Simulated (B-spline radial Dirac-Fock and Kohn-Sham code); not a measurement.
These are calculated numbers from a B-spline atomic structure program; the model is ΔSCF Dirac-Fock with Breit, self-energy and vacuum polarisation, finite nucleus, configuration average. Free neutral atoms.

Question: Order these X-ray lines by photon energy, lowest first.
A. Lu Lγ3
B. Sm Lβ15
C. At Lγ5
D. Nd Lγ5
E. Tm Lγ1
F. Ir Lγ2

Answer: D (6396.5 eV), B (6578.0 eV), E (9425.0 eV), A (10513.2 eV), F (12841.7 eV), C (15731.3 eV).
